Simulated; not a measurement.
A set of 12 reactions (substitution), with CCSD(T)/CBS values in kJ/mol:

| reaction | ΔE |
| --- | --- |
| `C[O][Al]([NH2])[SiH3]` + `[AlH2][NH][AlH2]` → `C[N]([AlH2])[AlH2]` + `[NH2][Al]([OH])[SiH3]` | -4.4 |
| `[AlH2][CH2][SiH3]` + `N=CO` → `O/C=N/[CH2][AlH2]` + SiH₄ | 91.6 |
| `CS[SiH](N)[SiH3]` + `[SH][Sn][Cl]` → `C[S][Sn][Cl]` + `N[SiH]([SiH3])S` | 3.2 |
| `CNC(C)F` + `O[SiH2][SiH2]Cl` → `CO[SiH2][SiH2]Cl` + `CNCF` | 76.0 |
| `C=C([SiH3])C=S` + CH₃SH → `C=C([SiH3])SC` + `C=S` | 23.9 |
| `C=[CH][GeH]1[CH2][CH2]1` + `CN[SiH3]` → `C=CN(C)[SiH3]` + `[CH2]1[CH2][GeH2]1` | 9.0 |
| `B[CH](C)[ZnH]` + H₂Se → `BC(C)[SeH]` + `[ZnH2]` | 75.2 |
| `[CH3][GaH][SiH3]` + `[OH][Ge][OH]` → `C[O][Ge][OH]` + `[SiH3][GaH2]` | 86.3 |
| `FC(Cl)C(F)(F)F` + HBr → `FC(Cl)C(F)(F)Br` + H–F | 26.8 |
| `CSCS[SiH3]` + `OC1(F)C=C1` → `COC1(F)C=C1` + `[SiH3]SCS` | 47.9 |
| `COC(C)=N` + `O[SiH]([SiH3])Cl` → `CO[SiH]([SiH3])Cl` + `CC(=N)O` | 7.5 |
| `CC(F)(Cl)Cl` + `C/N=C\N` → `C/N=C/NC` + `FC(Cl)Cl` | 43.9 |

Program: an electronic-structure code. Geometries: PBE0-D4/def2-TZVP. ΔE: electronic, gas phase. CCSD(T)/CBS adds triple-zeta CCSD(T) − MP2 to the extrapolated MP2 energy (def2 sets, frozen cores). This one scheme is used for every species. Double bonds are as drawn, so ΔE can hold a change between cis and trans. Functionals use def2-TZVPP. B3LYP here is the variant with VWN-RPA as its local correlation; programs differ in this. Elements past krypton have def2 core potentials. For Br, Ga, Ge, Se, Sn outer-core shells are correlated without core-valence functions, which leaves a few kJ/mol of doubt a bond. Scalar relativity is left out up to krypton. Each species was taken in one conformer, which may not be the lowest.

Q: Give the mean, mean absolute and largest difference (level minus CCSD(T)/CBS, kJ/mol) for: PBE-D4, PBE0-D4, B3LYP-D4, PBE, r2SCAN, PBE0, B3LYP, HF/def2-TZVPP, MP2/def2-TZVPP, SCS-MP2/def2-TZVPP, CCSD/def2-TZVPP, CCSD(T)/def2-TZVPP, HF/def2-QZVPP, MP2/CBS(def2). (An estimate is asked.)

A: The calculation gave: 
```json
{"level": "PBE-D4", "mean": "-2.8", "mean absolute": "4.4", "largest": "-12.7"}
{"level": "PBE0-D4", "mean": "-1.1", "mean absolute": "4.1", "largest": "-10.9"}
{"level": "B3LYP-D4", "mean": "-3.6", "mean absolute": "6.5", "largest": "-10.5"}
{"level": "PBE", "mean": "-2.1", "mean absolute": "5.4", "largest": "-10.6"}
{"level": "r2SCAN", "mean": "0.4", "mean absolute": "4.1", "largest": "14.2"}
{"level": "PBE0", "mean": "-0.5", "mean absolute": "4.8", "largest": "14.3"}
{"level": "B3LYP", "mean": "-2.6", "mean absolute": "8.3", "largest": "17.9"}
{"level": "HF/def2-TZVPP", "mean": "-1.6", "mean absolute": "14.7", "largest": "45.5"}
{"level": "MP2/def2-TZVPP", "mean": "0.4", "mean absolute": "1.5", "largest": "3.7"}
{"level": "SCS-MP2/def2-TZVPP", "mean": "-1.5", "mean absolute": "3.1", "largest": "-5.9"}
{"level": "CCSD/def2-TZVPP", "mean": "-0.5", "mean absolute": "4.4", "largest": "14.9"}
{"level": "CCSD(T)/def2-TZVPP", "mean": "-0.6", "mean absolute": "2.7", "largest": "9.3"}
{"level": "HF/def2-QZVPP", "mean": "-1.8", "mean absolute": "14.6", "largest": "45.5"}
{"level": "MP2/CBS(def2)", "mean": "1.0", "mean absolute": "3.9", "largest": "-12.2"}
```

The largest T1 diagnostic in the set is 0.016, for `C=S` (customary mark 0.02).

CCSD(T)/CBS is a level of theory with its own doubt, and the functionals carry their triple-zeta basis error, so these figures describe this set and don't rank the functionals.

Wall-clock times of runs on species here (2 to 14 atoms): PBE-D4/def2-TZVPP single point (48 runs), 0.2 to 7 s each on 2 to 4 threads, plus one NVIDIA H100 GPU for 2 of the runs; PBE0-D4/def2-TZVPP single point (48 runs), 0.15 to 8 s each on 2 to 4 threads, plus one NVIDIA H100 GPU for 2 of the runs; CCSD(T)/def2-QZVPP single point (9 runs), 0.75 s to 9.2 min each on 2 to 4 threads, plus one NVIDIA H100 GPU for 2 of the runs; MP2/def2-QZVPP single point (37 runs), 4.5 to 45 s each on 2 to 4 threads, plus one NVIDIA H100 GPU for 3 of the runs; CCSD(T)/def2-TZVPP single point (46 runs), 0.25 s to 8.2 min each on 2 to 4 threads, plus one NVIDIA H100 GPU for 5 of the runs; PBE0-D4/def2-TZVP vibrational analysis (35 runs), 1.2 s to 3.8 min each on 2 to 4 threads, plus one NVIDIA H100 GPU for one of the runs. They ran on various AMD EPYC, Arm Neoverse and Intel Xeon processors (where recorded). Some hosts and some GPUs were shared with other jobs. The program was a development build.
